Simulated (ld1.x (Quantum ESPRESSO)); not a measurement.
# Logarithmic derivatives: Er (Z = 68), TM semilocal

```json
{"Element": "erbium", "Generator": "ld1.x (Quantum ESPRESSO) 7.5", "Type": "norm-conserving Troullier–Martins (semilocal form)", "Functional": "PBE", "Relativity": "scalar-relativistic", "Frozen core": "[Kr] 4d10 4f11", "Valence charge": "11", "Reference configuration": "5s2 5p6 5d1 6s2 6p0", "Partial waves": "5p (bound): rc 2.25 bohr; 5d (bound): rc 2.15 bohr; 5s (bound): rc 1.55 bohr", "Local potential": "the s channel", "Core correction": "Bessel-smoothed model core inside 0.95 bohr"}
```

Occupied shells without a wave of their own: 6s. They enter only through the test configuration that unscreens the potential, and ld1.x also counts them in the model core charge.

The phase is arctan(r·u′/u) with u = r·R(r), unwrapped; energies in Ry, scanned from -6 to 5 Ry. A pole is an energy at which the radial function vanishes at the test radius. The pseudo phase is shifted by a multiple of π to meet the all-electron one at the reference energy, and phase errors are pseudo minus all-electron; the curves can meet again beyond the range given. Levels narrower than the energy grid can be missing from the lists of poles.

Problem. For each channel, where are the poles, and over which energies does the pseudopotential scatter like the atom?

Solution.

```csv
channel,radius (bohr),reference energy (Ry),"poles, all-electron","poles, pseudo",unbroken range about the reference energy with phases within 0.05 rad,phase error 1 Ry above the reference energy (rad)
s,2.46,-4.12,"-3.98, 4.44","-3.98, 3.68",below -0.3,-0.001
p,2.46,-2.19,-1.83,-1.83,below 0.4,-0.006
d,2.46,-0.15,1.20,1.19,below 3.8,-0.001
```

ld1.x takes every shell without a wave as core, so the model core holds the 6s electrons as well and exchange and correlation see them twice. This cancels in the reference configuration, but the file is broken for other ones, and its errors say nothing about a proper core correction.

Phases in the s channel:

```csv
E (Ry),all-electron,pseudo
-6.00,1.368,1.368
-5.48,1.347,1.346
-4.96,1.305,1.304
-4.44,1.108,1.107
-3.92,-1.615,-1.615
-3.40,-1.740,-1.741
-2.88,-1.788,-1.790
-2.36,-1.829,-1.832
-1.84,-1.878,-1.882
-1.32,-1.944,-1.953
-0.80,-2.048,-2.069
-0.28,-2.245,-2.302
0.24,-2.693,-2.873
0.76,-3.542,-3.786
1.28,-4.134,-4.265
1.80,-4.388,-4.466
2.32,-4.514,-4.572
2.84,-4.589,-4.638
3.36,-4.641,-4.687
3.88,-4.679,-4.727
4.40,-4.710,-4.763
4.92,-4.738,-4.800
```

The calculation behind this took 1.5 s of wall time on one thread (processor not recorded).
